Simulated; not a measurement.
Cartesian coordinates (Å):
```xyz
66

Ga    -0.6490     1.7056    -0.7055
N     -1.6567     0.5613     0.5621
N      0.5868     0.5868    -1.6435
N      0.6311     2.8593     0.5591
Ga    -2.9426    -0.6082    -0.6655
Ga    -0.6158    -0.6158    -2.9035
Ga    -0.6179    -0.6179     1.6224
Ga     1.7056    -0.6490    -0.7055
Ga     1.6516     1.6516    -2.9143
Ga     1.7060     1.7059     1.6223
Ga     1.6468     4.0325    -0.6463
N     -1.7094    -1.7094    -1.6464
N      0.5613    -1.6567     0.5621
N      0.5911     0.5911     2.8212
N      2.8593     0.6311     0.5591
N      2.8537     2.8537    -1.5754
Ga    -0.6082    -2.9426    -0.6655
Ga     4.0325     1.6468    -0.6463
N     -3.9228    -1.7520     0.6122
N     -1.6810    -1.6810     2.8609
N      2.8577     2.8577     2.8554
N      2.9014     5.0867     0.6855
Ga    -2.8696    -2.8696    -2.8863
Ga    -2.9849    -2.9848     1.7628
Ga     4.1071     4.1071     1.8953
N     -1.7520    -3.9228     0.6122
N      5.0867     2.9013     0.6855
Ga    -5.2561    -2.8963    -0.5081
N     -3.9512    -3.9512    -1.5677
Ga    -2.8963    -5.2561    -0.5081
H     -1.5177     2.8260    -1.3829
H     -2.3084     1.1414     1.1116
H     -0.0222     3.4289     1.1178
H     -3.8419     0.4900    -1.3470
H      0.4592    -1.5232    -3.6391
H     -1.5232     0.4592    -3.6391
H      2.8260    -1.5177    -1.3829
H      2.7913     0.8040    -3.6174
H      0.8041     2.7913    -3.6174
H      0.8739     5.1839    -1.3794
H      1.1413    -2.3084     1.1116
H     -0.0035     1.1590     3.4430
H      1.1590    -0.0036     3.4430
H      3.4289    -0.0222     1.1178
H      3.3854     3.3854    -2.2818
H      0.4899    -3.8419    -1.3471
H      5.1839     0.8739    -1.3794
H     -4.5670    -1.1643     1.1635
H     -2.2868    -1.1256     3.4815
H     -1.1257    -2.2868     3.4815
H      2.2614     3.4129     3.4886
H      3.4129     2.2614     3.4886
H      2.3047     5.7402     1.2161
H      3.4602     5.7127     0.0841
H     -1.8825    -3.8516    -3.6559
H     -3.8516    -1.8825    -3.6559
H     -3.7108    -3.7108     2.9590
H      4.9637     4.9636     2.9024
H     -1.1644    -4.5670     1.1635
H      5.7402     2.3047     1.2161
H      5.7127     3.4601     0.0841
H     -6.0628    -1.8580    -1.4004
H     -6.0019    -3.7995     0.5753
H     -4.5366    -4.5365    -2.1882
H     -1.8581    -6.0627    -1.4004
H     -3.7996    -6.0018     0.5753
```
Charge 0, spin multiplicity 1.

**Question.** Predict the LUMO, vertical ionisation energy (Delta-SCF) and dipole moment from PBE-D3(BJ)/def2-SVP.

**Answer.** 
```json
{
  "LUMO": "-2.54 eV",
  "vertical ionisation energy (Delta-SCF)": "6.52 eV",
  "dipole_moment": "34.68 D"
}
```
